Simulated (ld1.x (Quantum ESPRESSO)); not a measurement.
## Ho: TM pseudisation with PBE, scalar-relativistic reference atom.

Input for ld1.x (Quantum ESPRESSO) 7.5:

```
&input
   title='Ho', zed=67., rel=1, dft='PBE', iswitch=3,
   config='[Xe] 4f11 5d0 6s2 6p0',
   nld=4, rlderiv=4.25, eminld=-4.0, emaxld=5.0, deld=0.02
 /
 &inputp
   pseudotype=2, tm=.true., lloc=0,
   nlcc=.true., rcore=0.60,
   file_pseudopw='Ho.UPF', file_wfcaegen='ae.wfc', file_wfcncgen='nc.wfc', file_beta='beta', file_chi='chi'
 /
4
5P  2  1   6.00   0.00  1.65  1.65  0.0
5D  3  2   0.00   0.00  3.90  3.90  0.0
4F  4  3  11.00   0.00  1.25  1.25  0.0
6S  1  0   2.00   0.00  3.15  3.15  0.0
 &test
   configts(1)='4f11 5p6 5d0 6s2 6p0'
 /
```

Command:

```bash
ld1.x < Ho.in > Ho.out
```

The program printed (shortened: banner, matrices, multipoles, cross overlaps and the repeated all-electron block are left out):

```
Program LD1 v.7.5
     --------------------------- All-electron run ----------------------------

     Ho
     scalar relativistic calculation

     atomic number is 67.00
     dft =PBE   lsd =0 sic =0 latt =0  beta=0.20 tr2=1.0E-14
     Exchange-correlation= PBE
                           (   1   4   3   4   0   0   0)
     mesh =1265 r(mesh) =  99.01857 a.u. xmin = -7.00 dx = 0.01250
     1 Ry =  13.60569312 eV, c = 137.03599908

     n l     nl                  e(Ry)          e(Ha)          e(eV)
     1 0     1S 1( 2.00)     -4079.2450     -2039.6225    -55500.9551
     2 0     2S 1( 2.00)      -682.3114      -341.1557     -9283.3201
     2 1     2P 1( 6.00)      -604.4129      -302.2064     -8223.4560
     3 0     3S 1( 2.00)      -152.3901       -76.1951     -2073.3734
     3 1     3P 1( 6.00)      -128.5900       -64.2950     -1749.5567
     4 0     4S 1( 2.00)       -30.0998       -15.0499      -409.5280
     4 1     4P 1( 6.00)       -22.2694       -11.1347      -302.9907
     3 2     3D 1(10.00)       -98.4148       -49.2074     -1339.0017
     5 0     5S 1( 2.00)        -3.7025        -1.8513       -50.3753
     5 1     5P 1( 6.00)        -1.9011        -0.9505       -25.8656
     4 2     4D 1(10.00)       -11.6975        -5.8488      -159.1532
     4 3     4F 1(11.00)        -0.2309        -0.1155        -3.1421
     5 2     5D 1( 0.00)        -0.0766        -0.0383        -1.0416
     6 0     6S 1( 2.00)        -0.2784        -0.1392        -3.7880
     6 1     6P 1( 0.00)        -0.0843        -0.0421        -1.1463

     final scf error:  9.4E-15 reached in  24 iterations

     Etot =  -25232.704068 Ry,  -12616.352034 Ha, -343308.428208 eV

     Ekin =   27292.082600 Ry,   13646.041300 Ha,  371327.700542 eV
     Encl =  -61840.447780 Ry,  -30920.223890 Ha, -841382.155078 eV
     Eh   =    9856.161961 Ry,    4928.080980 Ha,  134099.915006 eV
     Exc  =    -540.500848 Ry,    -270.250424 Ha,   -7353.888677 eV

     normalization and overlap integrals

     s(1S/1S) =  1.000000  <r> =   0.0207  <r2> =    0.0006  r(max) =   0.0132
     s(2S/2S) =  1.000000  <r> =   0.0881  <r2> =    0.0092  r(max) =   0.0749
     s(2P/2P) =  1.000000  <r> =   0.0781  <r2> =    0.0074  r(max) =   0.0605
     s(3S/3S) =  1.000000  <r> =   0.2298  <r2> =    0.0604  r(max) =   0.2113
     s(3P/3P) =  1.000000  <r> =   0.2289  <r2> =    0.0607  r(max) =   0.2086
     s(4S/4S) =  1.000000  <r> =   0.5188  <r2> =    0.3038  r(max) =   0.4821
     s(4P/4P) =  1.000000  <r> =   0.5501  <r2> =    0.3443  r(max) =   0.5068
     s(3D/3D) =  1.000000  <r> =   0.2079  <r2> =    0.0507  r(max) =   0.1687
     s(5S/5S) =  1.000000  <r> =   1.2768  <r2> =    1.8375  r(max) =   1.1420
     s(5P/5P) =  1.000000  <r> =   1.5214  <r2> =    2.6430  r(max) =   1.2941
     s(4D/4D) =  1.000000  <r> =   0.5964  <r2> =    0.4131  r(max) =   0.5261
     s(4F/4F) =  1.000001  <r> =   0.8561  <r2> =    1.0316  r(max) =   0.5261
     s(5D/5D) =  1.000000  <r> =   3.5967  <r2> =   16.9538  r(max) =   2.1071
     s(6S/6S) =  1.000000  <r> =   4.0657  <r2> =   18.8738  r(max) =   3.4308
     s(6P/6P) =  1.000000  <r> =   5.9222  <r2> =   40.6555  r(max) =   4.7484

     ------------------------ End of All-electron run ------------------------

     --------------------- Generating NC pseudopotential ---------------------

      Generating local pot.: lloc=0, matching radius rcloc =   3.1500

      Computing core charge for nlcc:

       r > 0.60 : true rho core
       r < 0.60 : rho core = a sin(br)/r    a=  89.57  b=   4.02

      Integrated core pseudo-charge :  22.90

      Wfc   5P  rcut= 1.641  Using Troullier-Martins method

      Wfc   5D  rcut= 3.937  Using Troullier-Martins method

      Wfc   4F  rcut= 1.246  Using Troullier-Martins method

     ------------------- End of pseudopotential generation -------------------

     Computing logarithmic derivative in   4.26984

       Warning: n=4, l=3 expected 0 nodes, found 1
       Setting wfc to zero for this iteration
       (This warning will only be printed once per wavefunction)

     Computing logarithmic derivative in   4.26984
     Computing the partial wave expansion
       no projector for channel:   0
     R is outside the sphere for l=    1 j= 0.00
     R is outside the sphere for l=    2 j= 0.00
     R is outside the sphere for l=    3 j= 0.00

     ---------------------- Testing the pseudopotential ----------------------

     Ho
     scalar relativistic calculation

     atomic number is 67.00   valence charge is 19.00
     dft =PBE   lsd =0 sic =0 latt =0  beta=0.20 tr2=1.0E-14
     mesh =1265 r(mesh) =  99.01857 xmin = -7.00 dx = 0.01250

     n l     nl             e AE (Ry)        e PS (Ry)    De AE-PS (Ry)
     4 3     4F   1(11.00)       -0.23094       -0.23093       -0.00001
     2 1     5P   1( 6.00)       -1.90109       -1.90110        0.00001
     3 2     5D   1( 0.00)       -0.07655       -0.07655       -0.00000
     1 0     6S   1( 2.00)       -0.27842       -0.27842        0.00000
     3 1     6P   1( 0.00)       -0.08425       -0.06783       -0.01642  !

     eps = 1.5E-15  iter = 24

     Etot =  -25232.704068 Ry,  -12616.352034 Ha, -343308.428208 eV
     Etotps =  -343.724240 Ry,    -171.862120 Ha,   -4676.606532 eV

     Ekin =     366.510736 Ry,     183.255368 Ha,    4986.632602 eV
     Encl =    -448.441504 Ry,    -224.220752 Ha,   -6101.357484 eV
     Ehrt =     260.076855 Ry,     130.038427 Ha,    3538.525871 eV
     Ecxc =    -118.082698 Ry,     -59.041349 Ha,   -1606.596952 eV
     (Ecc =     -73.511885 Ry,     -36.755942 Ha,   -1000.180144 eV)
     Epseu=    -403.787629 Ry,    -201.893815 Ha,   -5493.810570 eV

     ---------------------- End of pseudopotential test ----------------------
```

Generation and configuration tests took about 1.9 s on one core of a shared server CPU.

Transferability test of the new file with ld1.x, input:

```
&input
   title='Ho', zed=67., rel=1, dft='PBE', iswitch=2,
   config='[Xe] 4f11 5d0 6s2 6p0'
 /
 &test
   file_pseudo='Ho.UPF', nconf=8,
   configts(1)='4f11 5p6 5d0 6s2 6p0',
   configts(2)='4f11 5p6 5d0 6s1 6p0',
   configts(3)='4f11 5p6 5d0 6s0 6p0',
   configts(4)='4f10 5p6 5d0 6s0 6p0',
   configts(5)='4f11 5p6 5d1 6s1 6p0',
   configts(6)='4f11 5p6 5d1 6s0 6p0',
   configts(7)='4f11 5p6 5d0 6s0 6p2',
   configts(8)='4f10 5p6 5d0 6s2 6p0'
 /
```

```bash
ld1.x < Ho.test.in > Ho.test.out
```

Pseudopotential blocks of its output, shortened (energy terms left out; the distinct warnings before each block abridged to one line each):

```
     Warning: n=4, l=3 expected 0 nodes, found 1
     ---------------------- Testing the pseudopotential ----------------------

     n l     nl             e AE (Ry)        e PS (Ry)    De AE-PS (Ry)
     4 3     4F   1(11.00)       -0.23094       -0.23093       -0.00001
     2 1     5P   1( 6.00)       -1.90109       -1.90110        0.00001
     3 2     5D   1( 0.00)       -0.07655       -0.07655       -0.00000
     1 0     6S   1( 2.00)       -0.27842       -0.27842        0.00000
     3 1     6P   1( 0.00)       -0.08425       -0.06783       -0.01642  !

     eps = 7.3E-15  iter = 17

     Etot =  -25232.704068 Ry,  -12616.352034 Ha, -343308.428208 eV
     Etotps =  -343.724237 Ry,    -171.862119 Ha,   -4676.606491 eV

     ---------------------- End of pseudopotential test ----------------------

          BEWARE! Errors in PS-KS equations
     ---------------------- Testing the pseudopotential ----------------------

     n l     nl             e AE (Ry)        e PS (Ry)    De AE-PS (Ry)
     4 3     4F   1(11.00)       -0.70925       -0.70118       -0.00808  !
     2 1     5P   1( 6.00)       -2.38334       -2.38005       -0.00329
     3 2     5D   1( 0.00)       -0.49731       -0.49605       -0.00126
     1 0     6S   1( 1.00)       -0.65789       -0.65812        0.00023
     3 1     6P   1( 0.00)       -0.40079       -0.36609       -0.03470  !

     eps = 2.4E-15  iter = 14

     Etot =  -25232.240386 Ry,  -12616.120193 Ha, -343302.119493 eV
     Etotps =  -343.260347 Ry,    -171.630173 Ha,   -4670.294938 eV
     dEtot_ae =       0.463682 Ry
     dEtot_ps =       0.463891 Ry,   Delta E=      -0.000209 Ry

     ---------------------- End of pseudopotential test ----------------------

          ---------------------- Testing the pseudopotential ----------------------

     n l     nl             e AE (Ry)        e PS (Ry)    De AE-PS (Ry)
     4 3     4F   1(11.00)       -1.26996       -1.25268       -0.01728  !
     2 1     5P   1( 6.00)       -2.94598       -2.94051       -0.00546  !
     3 2     5D   1( 0.00)       -0.99377       -0.99043       -0.00334
     1 0     6S   1( 0.00)       -1.08035       -1.08331        0.00296
     3 1     6P   1( 0.00)       -0.75086       -0.68867       -0.06219  !

     eps = 4.0E-15  iter = 11

     Etot =  -25231.372311 Ry,  -12615.686156 Ha, -343290.308738 eV
     Etotps =  -342.390809 Ry,    -171.195404 Ha,   -4658.464272 eV
     dEtot_ae =       1.331757 Ry
     dEtot_ps =       1.333429 Ry,   Delta E=      -0.001672 Ry

     ---------------------- End of pseudopotential test ----------------------

          Warning: n=2, l=1 expected 0 nodes, found 1
     ---------------------- Testing the pseudopotential ----------------------

     n l     nl             e AE (Ry)        e PS (Ry)    De AE-PS (Ry)
     4 3     4F   1(10.00)       -2.57904       -2.75705        0.17802  !
     2 1     5P   1( 6.00)       -4.00596       -4.05991        0.05395  !
     3 2     5D   1( 0.00)       -1.83203       -1.80922       -0.02281  !
     1 0     6S   1( 0.00)       -1.71921       -1.71964        0.00043
     3 1     6P   1( 0.00)       -1.29305       -1.16661       -0.12644  !

     eps = 3.2E-15  iter = 11

     Etot =  -25229.464161 Ry,  -12614.732080 Ha, -343264.347028 eV
     Etotps =  -340.408661 Ry,    -170.204331 Ha,   -4631.495783 eV
     dEtot_ae =       3.239907 Ry
     dEtot_ps =       3.315576 Ry,   Delta E=      -0.075669 Ry

     ---------------------- End of pseudopotential test ----------------------

          BEWARE! Errors in PS-KS equations
     ---------------------- Testing the pseudopotential ----------------------

     n l     nl             e AE (Ry)        e PS (Ry)    De AE-PS (Ry)
     4 3     4F   1(11.00)       -0.18832       -0.18430       -0.00401
     2 1     5P   1( 6.00)       -1.85720       -1.85476       -0.00244
     3 2     5D   1( 1.00)       -0.06179       -0.06201        0.00022
     1 0     6S   1( 1.00)       -0.26906       -0.26891       -0.00015
     3 1     6P   1( 0.00)       -0.08611       -0.07192       -0.01418  !

     eps = 8.6E-15  iter = 16

     Etot =  -25232.499112 Ry,  -12616.249556 Ha, -343305.639639 eV
     Etotps =  -343.519351 Ry,    -171.759675 Ha,   -4673.818867 eV
     dEtot_ae =       0.204956 Ry
     dEtot_ps =       0.204887 Ry,   Delta E=       0.000069 Ry

     ---------------------- End of pseudopotential test ----------------------

          BEWARE! Errors in PS-KS equations
     ---------------------- Testing the pseudopotential ----------------------

     n l     nl             e AE (Ry)        e PS (Ry)    De AE-PS (Ry)
     4 3     4F   1(11.00)       -0.59376       -0.58455       -0.00920  !
     2 1     5P   1( 6.00)       -2.26723       -2.26442       -0.00281
     3 2     5D   1( 1.00)       -0.42413       -0.42645        0.00232
     1 0     6S   1( 0.00)       -0.60687       -0.60867        0.00180
     3 1     6P   1( 0.00)       -0.36622       -0.33757       -0.02865  !

     eps = 8.4E-15  iter = 13

     Etot =  -25232.068348 Ry,  -12616.034174 Ha, -343299.778803 eV
     Etotps =  -343.087861 Ry,    -171.543931 Ha,   -4667.948152 eV
     dEtot_ae =       0.635720 Ry
     dEtot_ps =       0.636376 Ry,   Delta E=      -0.000657 Ry

     ---------------------- End of pseudopotential test ----------------------

          ---------------------- Testing the pseudopotential ----------------------

     n l     nl             e AE (Ry)        e PS (Ry)    De AE-PS (Ry)
     4 3     4F   1(11.00)       -0.43731       -0.47952        0.04222  !
     2 1     5P   1( 6.00)       -2.11234       -2.16452        0.05218  !
     3 2     5D   1( 0.00)       -0.22294       -0.26223        0.03929  !
     1 0     6S   1( 0.00)       -0.38958       -0.41960        0.03003  !
     3 1     6P   1( 2.00)       -0.17001       -0.16599       -0.00402

     eps = 3.8E-15  iter = 24

     Etot =  -25232.289782 Ry,  -12616.144891 Ha, -343302.791566 eV
     Etotps =  -343.260409 Ry,    -171.630205 Ha,   -4670.295789 eV
     dEtot_ae =       0.414286 Ry
     dEtot_ps =       0.463828 Ry,   Delta E=      -0.049543 Ry

     ---------------------- End of pseudopotential test ----------------------

          ---------------------- Testing the pseudopotential ----------------------

     n l     nl             e AE (Ry)        e PS (Ry)    De AE-PS (Ry)
     4 3     4F   1(10.00)       -1.33333       -1.52207        0.18874  !
     2 1     5P   1( 6.00)       -2.77645       -2.83124        0.05479  !
     3 2     5D   1( 0.00)       -0.70785       -0.69717       -0.01068  !
     1 0     6S   1( 2.00)       -0.77657       -0.76837       -0.00820  !
     3 1     6P   1( 0.00)       -0.47498       -0.42087       -0.05411  !

     eps = 4.3E-15  iter = 17

     Etot =  -25231.944344 Ry,  -12615.972172 Ha, -343298.091635 eV
     Etotps =  -342.876656 Ry,    -171.438328 Ha,   -4665.074563 eV
     dEtot_ae =       0.759724 Ry
     dEtot_ps =       0.847581 Ry,   Delta E=      -0.087857 Ry

     ---------------------- End of pseudopotential test ----------------------
```
